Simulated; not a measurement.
The lawrencium ion Lr94+, 9 electrons, occupied as [He] 2s2 2p5 (the NIST ground configuration).

All-electron calculation, Dirac Kohn-Sham, relativistic LDA (MacDonald-Vosko exchange, VWN5 correlation), spin-unpolarised, spherical densities, finite nucleus; open shells fill j = l - 1/2 first; Fermi nuclear charge, rms radius 5.95 fm (estimated from 0.836 A^(1/3) + 0.57 fm). Program: a radial shooting solver on a logarithmic mesh with Libxc functionals.

Energy parts (hartree):
part                       energy
total                 -22548.3435
kinetic                32425.0044
electron-nucleus      -55949.8232
Hartree                 1087.8022
exchange-correlation    -111.3269

Orbitals (lengths in bohr, moments of r in powers of bohr):
orbital  occ.  eigenvalue (hartree)      <r>  small-component weight
1s1/2       2             -6003.458  0.01148                1.66e-01
2s1/2       2             -1479.352  0.04654                4.11e-02
2p1/2       2             -1455.297  0.03686                4.12e-02
2p3/2       3             -1198.450  0.04813                3.35e-02
3s1/2       0             -609.7488   0.1141                1.67e-02
3p1/2       0             -601.8293   0.1051                1.66e-02
3p3/2       0             -528.2650   0.1218                1.45e-02

The highest occupied level is 2p3/2 at -32611 eV. Summed over all electrons, <r^2> = 0.01760 bohr^2, which gives a Langevin (diamagnetic) susceptibility term of -0.0139 x 10^-6 cm^3/mol. The electron density at the nucleus is 1.463e+07 e/bohr^3. For comparison, the ionisation energy in NIST's Atomic Spectra Database is 32900 eV (theoretical). In exact Kohn-Sham theory the highest level is minus the ionisation energy, but local and semilocal functionals leave it too shallow, through self-interaction and a potential that decays too fast; potentials with the right tail come closer.

Beside tabulated values, note that spin-unpolarised runs miss the spin-polarisation part of the exchange energy of open shells.

The calculation behind this took 0.04 s of wall time on one thread (processor not recorded).
